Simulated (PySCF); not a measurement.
## Löwdin shares of the frontier orbitals

Species: [Cu(NCMe)2]+, C4H6CuN2 (charge +1 and singlet state).
Cartesian coordinates in Å at the PBE0-D3(BJ)/def2-SVP level; atoms count from 1:
```
atom  x, y, z in Å
Cu1    0.010   -0.001    0.002
N2     0.014   -0.006    1.865
C3     0.014   -0.009    3.019
C4     0.013   -0.012    4.462
H5    -1.023   -0.055    4.831
H6     0.492    0.905    4.835
H7     0.566   -0.888    4.831
N8     0.005    0.000   -1.862
C9    -0.003    0.001   -3.016
C10   -0.012    0.003   -4.458
H11   -0.633   -0.828   -4.825
H12    1.014   -0.116   -4.835
H13   -0.426    0.954   -4.825
```

Method used: TDDFT wB97X-D/def2-SVPD, vertical, gas phase, core orbitals frozen in the response in PySCF 2.14.0, density-fitted response routines.

Kohn–Sham orbitals with the atoms that hold most of them (Löwdin shares over 4%, at most four atoms):

```csv
orbital,ε (eV),atoms
HOMO-3,-14.30,Cu1 100%
HOMO-2,-14.05,"Cu1 80%, N2 4%, N8 4%"
HOMO-1,-14.05,"Cu1 80%, N2 4%, N8 4%"
HOMO,-13.51,Cu1 90%
LUMO,-2.81,"Cu1 23%, N2 16%, N8 16%, C3 15%"
LUMO+1,-2.81,"Cu1 23%, N2 16%, N8 16%, C3 15%"
LUMO+2,-1.84,"Cu1 66%, C9 6%, C3 6%, N8 5%"
```

Within 0.005 eV of a neighbour in this list lie HOMO-2/HOMO-1 and LUMO/LUMO+1.

Question: The HOMO–LUMO gap is 10.70 eV. Where does the response calculation put the lowest singlet, and from which orbitals?

Answer: S1 is at 5.89 eV (f = 0.045), 4.82 eV below the gap, made of HOMO→LUMO/LUMO+1 (≥93%). S1/S2 lie within about 0.01 eV of each other. 

For S1 the Löwdin share of copper is 90% in HOMO and 23% in LUMO.

Next come S2 at 5.89 eV (f 0.045), HOMO→LUMO/LUMO+1 (≥93%); S3 at 6.19 eV (f 0.0000), HOMO-2/HOMO-1→LUMO/LUMO+1 (≥94%); S4 at 6.20 eV (f 0.0002), HOMO-2/HOMO-1→LUMO/LUMO+1 (≥89%); S5 at 6.20 eV (f 0.0002), HOMO-2/HOMO-1→LUMO/LUMO+1 (≥89%).

Orbitals of the list HOMO-3 to LUMO+2 that lie within 0.01 eV of each other are written together with a slash and their weights summed (≥ marks a lower bound); for degenerate orbitals outside that list single weights are arbitrary.

Hardware: an Intel Xeon 6975P-C with one thread (shared host). Cost: 2.8 min wall (with the writing of density and orbital grids), 1.1 GiB resident at most.
